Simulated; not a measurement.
The numbers below are computed, except where a source is named.
All-electron atom: the mercury ion Hg2+ in [Xe] 4f14 5d10 (the NIST ground configuration). Code: a radial shooting solver on a logarithmic mesh with Libxc functionals. Model: Dirac Kohn-Sham, PBEsol, spin-unpolarised, spherical densities, point nucleus.

Normalised radial functions P(r) = r R(r) (large component), r in bohr:

r	5p3/2	5d3/2	5d5/2
0.002255	0.0068	0.0001	0.0001
0.003473	0.0148	0.0004	0.0002
0.005307	0.0309	0.0011	0.0006
0.008175	0.0627	0.0031	0.0021
0.01249	0.1177	0.0087	0.0064
0.01909	0.1988	0.0235	0.0189
0.0294	0.2822	0.0607	0.0518
0.04493	0.2776	0.1358	0.1214
0.0692	0.0569	0.2487	0.2315
0.1057	-0.3152	0.3077	0.2999
0.1629	-0.3475	0.1241	0.1413
0.2489	0.2822	-0.2949	-0.2633
0.3803	0.5775	-0.4257	-0.4252
0.5858	-0.3415	0.1472	0.0987
0.8952	-1.1257	0.8157	0.7693
1.379	-0.7820	0.8727	0.8726
2.107	-0.2177	0.4876	0.5153
3.246	-0.0202	0.1416	0.1610
4.959	-0.0004	0.0176	0.0221

5p3/2: eigenvalue -80.866 eV, 3 radial nodes at r = 0.0741, 0.212, 0.518 bohr, <r> = 1.07 bohr, 90 % of the charge inside 1.55 bohr. 5d3/2: eigenvalue -29.977 eV, 2 radial nodes at r = 0.187, 0.540 bohr, <r> = 1.41 bohr, 90 % of the charge inside 2.16 bohr. 5d5/2: eigenvalue -28.049 eV, 2 radial nodes at r = 0.192, 0.553 bohr, <r> = 1.46 bohr, 90 % of the charge inside 2.25 bohr.

The run behind this took 0.24 s of wall time on one thread (processor not recorded).
